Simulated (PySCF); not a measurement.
From one molecule to another.

First species: C₂H₆F₃GeN.
SMILES with atom numbers: `[NH2:1][CH2:2][GeH2:3][C:4]([F:5])([F:6])[F:7]` (hydrogens: H8, H9 on N1; H10, H11 on C2; H12, H13 on Ge3)

Second species: dimethyl oxalate, C4H6O4.
Structure used (PBE0-D3(BJ)/def2-SVP), in Å, numbered top down from 1:
```
atom  x, y, z in Å
C1    -2.964   -0.140   -0.163
O2    -1.624   -0.064   -0.622
C3    -0.696   -0.035    0.320
O4    -0.899   -0.067    1.501
C5     0.696    0.050   -0.319
O6     0.899    0.105   -1.499
O7     1.627    0.053    0.622
C8     2.966    0.124    0.162
H9    -3.202    0.719    0.483
H10   -3.596   -0.134   -1.057
H11   -3.125   -1.063    0.414
H12    3.599    0.095    1.055
H13    3.195   -0.724   -0.500
H14    3.135    1.056   -0.398
```

Levels: CAM-B3LYP/def2-SVPD for dipole moment, HOMO energy, LUMO energy, HOMO–LUMO gap, static isotropic polarisability and electronic spatial extent ⟨r²⟩ about the centre of nuclear charge; TDDFT CAM-B3LYP/def2-SVPD for lowest singlet excitation; TDA CAM-B3LYP/def2-SVPD for lowest triplet excitation (Tamm–Dancoff); ΔSCF CAM-B3LYP/def2-SVPD for vertical ionisation energy; PBE0-D3(BJ)/def2-SVP for rotational constant A and rotational constant C. Geometries: PBE0-D3(BJ)/def2-SVP. All species are isolated and taken at one optimised geometry, non-relativistic unless stated. Electronic properties by PySCF.

The conformers computed, where there is a choice (atom-mapped SMILES and torsion angles):
- `[NH2:1][CH2:2][GeH2:3][C:4]([F:5])([F:6])[F:7]`: N1–C2–Ge3–C4 64°, C2–Ge3–C4–F5 -174°, H–N1–C2–Ge3 61°, H–N1–C2–Ge3 -58°
- `[CH3:1][O:2][C:3](=[O:4])[C:5](=[O:6])[O:7][CH3:8]`: C1–O2–C3–O4 0°, O2–C3–C5–O6 1°, C3–C5–O7–C8 180°

| property | column X | column Y |
| --- | --- | --- |
| dipole moment | 0.05 D | 2.29 D |
| HOMO energy | -9.57 eV | -8.30 eV |
| LUMO energy | -0.63 eV | 0.80 eV |
| HOMO–LUMO gap | 8.94 eV | 9.10 eV |
| lowest singlet excitation | 4.43 eV | 5.99 eV |
| lowest triplet excitation (Tamm–Dancoff) | 3.92 eV | 5.72 eV |
| static isotropic polarisability | 63.1 au | 68.0 au |
| vertical ionisation energy | 10.48 eV | 9.22 eV |
| electronic spatial extent ⟨r²⟩ about the centre of nuclear charge | 1108 bohr² | 1089 bohr² |
| rotational constant A | 5.390 GHz | 2.495 GHz |
| rotational constant C | 1.030 GHz | 1.081 GHz |

(1) Which column belongs to which species?

(2) How does each property change from the first species to the second?

## Answers

(1) Column X is the second species and column Y the first. The first has 13 atoms and 84 electrons, the second 14 and 62.

(2) dipole moment -2.24 D; HOMO energy -1.27 eV; LUMO energy -1.43 eV; HOMO–LUMO gap -0.16 eV; lowest singlet excitation -1.56 eV; lowest triplet excitation (Tamm–Dancoff) -1.80 eV; static isotropic polarisability -4.9 au; vertical ionisation energy +1.26 eV; electronic spatial extent ⟨r²⟩ about the centre of nuclear charge +19 bohr²; rotational constant A +2.895 GHz; rotational constant C -0.051 GHz.

On the first: In atomic units the dipole is 0.90 e·bohr (1 au = 2.5417 D). The 10 singlets span 5.99 to 8.71 eV, and their oscillator strengths add up to 0.40. Relativistic effects, spin–orbit coupling among them, are left out although an element past zinc is present.

On the second: The vertical singlet–triplet gap S1 − T1 is 0.51 eV (TDDFT singlet less Tamm–Dancoff triplet; S1: HOMO→LUMO, weight 0.97; T1: HOMO→LUMO, weight 0.96). The ΔSCF ionisation energy exceeds −ε(HOMO) by 0.91 eV with CAM-B3LYP.

Wall time of the runs with 13 to 14 atoms in the input: PBE0-D3(BJ)/def2-SVP geometry optimisation (2 runs), 79 s to 4.2 min each; TDDFT CAM-B3LYP/def2-SVPD (2 runs), 2.9 min each. They ran on one thread of Arm Neoverse N1 or Intel Xeon Platinum 8488C. Each time covers all that its run computed. The hosts were shared with other jobs, which can slow a run.
